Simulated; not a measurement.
Reaction (redistribution): `BN=CO` + `N[Si@H](F)C[Si@@H](N)F` → `O/C=N/BF` + `N[SiH2]C[SiH](N)F`

Calculated with an electronic-structure code (gas phase, PBE0-D4/def2-TZVP geometries, no zero-point term in ΔE). CBS: MP2 limit from def2 TZ/QZ plus the TZ coupled-cluster correction, frozen cores. One conformer a species, not always the lowest.

`BN=CO`:

Cartesian coordinates in Å:
```
B 0.478 -0.222 -1.455
N 0.105 -0.224 -0.146
C -0.225 -0.265 1.046
O -0.717 0.766 1.754
H -0.334 -0.488 -2.296
H 1.609 0.057 -1.741
H -0.152 -1.158 1.667
H -0.765 1.535 1.170
```

`N[Si@H](F)C[Si@@H](N)F`:

Cartesian coordinates in Å:
```
N -0.596 -1.476 1.352
Si -1.460 -0.495 0.270
F -1.532 -1.103 -1.225
C -0.652 1.162 0.064
Si 1.168 1.101 -0.305
N 1.552 -0.419 -0.978
F 1.518 2.336 -1.271
H 0.384 -1.652 1.191
H -1.044 -2.235 1.837
H -2.860 -0.432 0.752
H -0.801 1.749 0.976
H -1.154 1.699 -0.749
H 2.028 1.288 0.887
H 0.937 -0.844 -1.656
H 2.512 -0.679 -1.144
```

`O/C=N/BF`:

Z-matrix (Å, degrees):
```
C
N 1 1.241
O 1 1.336 2 124.6
H 1 1.092 2 125.2 3 -179.8
B 2 1.386 1 152.7 3 -174.7
H 3 0.968 1 107.8 2 -0.2
F 5 1.335 2 120.0 1 -98.2
H 5 1.197 2 121.6 1 86.0
```

`N[SiH2]C[SiH](N)F`:

Z-matrix (Å, degrees):
```
Si
C 1 1.867
N 1 1.738 2 109.2
H 1 1.485 2 111.8 3 -116.7
H 1 1.494 2 108.6 3 124.4
Si 2 1.857 1 115.5 3 59.0
H 2 1.096 1 108.6 3 -63.6
H 2 1.096 1 107.8 3 -178.9
H 3 1.010 1 117.8 2 65.8
H 3 1.009 1 116.7 2 -161.2
N 6 1.694 2 108.8 1 -54.8
F 6 1.610 2 106.2 1 68.8
H 6 1.483 2 114.4 1 -176.7
H 11 1.006 6 122.7 2 -170.3
H 11 1.012 6 118.4 2 37.4
```

```csv
species,CCSD(T)/CBS(def2) energy (Eh)
`BN=CO`,-195.12883
`N[Si@H](F)C[Si@@H](N)F`,-930.25961
`O/C=N/BF`,-294.38973
`N[SiH2]C[SiH](N)F`,-830.98593
```

(1) Work out ΔE.

Largest T1 diagnostic among the species: 0.015.

## Answers

(1) ΔE = (-294.38973) + (-830.98593) − (-195.12883) − (-930.25961) = 0.01278 Eh = +0.35 eV.

In def2-TZVPP, CCSD(T) changes the Hartree–Fock value by +0.06 eV (the triples alone add +0.00 eV) and MP2 changes it by +0.08 eV.

Wall-clock times of runs on species here (8 to 15 atoms): PBE0-D4/def2-TZVPP single point (4 runs), 1.9 to 37 s each on 2 threads, plus one NVIDIA H100 GPU for 2 of the runs; PBE0-D4/def2-TZVP relaxation (4 runs), 20 s to 2.7 min each on 2 threads, plus one NVIDIA H100 GPU for 2 of the runs; CCSD(T)/def2-TZVPP single point (4 runs), 6 to 75 s each on 2 threads, plus one NVIDIA H100 GPU for 2 of the runs; PBE0-D4/def2-TZVP vibrational analysis (2 runs), 85 s to 2 min each on 2 threads. They ran on various AMD EPYC and Arm Neoverse processors. The hosts and some GPUs were shared with other jobs. The program was a development build.
